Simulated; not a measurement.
Reaction (formal exchange of groups at the Si–C bond): `CSC[SiH2]O` + `O[Si](O)(O)CF` → `O[SiH2]C[Si](O)(O)O` + `CSCF`

Isolated molecules relaxed with PBE0-D4/def2-TZVP; ΔE leaves out vibrations. CBS: MP2 limit from def2 TZ/QZ plus the TZ coupled-cluster correction, frozen cores. Functionals use def2-TZVPP. B3LYP here is the variant with VWN-RPA as its local correlation; programs differ in this. Each species was taken in one conformer, which may not be the lowest.

```json
{"level": "B3LYP-D4", "ΔE (eV)": "-0.58"}
{"level": "ωB97X-V", "ΔE (eV)": "-0.60"}
{"level": "B2PLYP", "ΔE (eV)": "-0.59"}
{"level": "PBE", "ΔE (eV)": "-0.60"}
{"level": "MP2/def2-TZVPP", "ΔE (eV)": "-0.63"}
{"level": "CCSD/def2-TZVPP", "ΔE (eV)": "-0.60"}
{"level": "CCSD(T)/def2-TZVPP", "ΔE (eV)": "-0.61"}
{"level": "MP2/def2-QZVPP", "ΔE (eV)": "-0.62"}
```

(1) What does CCSD(T)/CBS give? (Best estimate.)

Largest T1 diagnostic among the species: 0.012.

Results:

(1) The calculation gave: -0.59 eV. The listed levels differ from it by 0.01, -0.01, 0.00, -0.01, -0.04, -0.01, -0.02, -0.03 eV.

In def2-TZVPP, CCSD(T) changes the Hartree–Fock value by −0.06 eV (the triples alone add −0.01 eV) and MP2 changes it by −0.08 eV.

CCSD(T)/CBS has its own doubt, a few kJ/mol and more with outer-core shells, so smaller differences from it don't rank the levels.

Wall-clock times of runs on species here (9 to 15 atoms): PBE0-D4/def2-TZVPP single point (4 runs), 3.4 to 10 s each on 2 to 4 threads, plus one NVIDIA H100 GPU for one of the runs; CCSD(T)/def2-TZVPP single point (4 runs), 20 s to 5.7 min each on 2 to 4 threads, plus one NVIDIA H100 GPU for one of the runs. They ran on AMD EPYC 7R13 or Arm Neoverse V1. The hosts and some GPUs were shared, and the program was a development build.
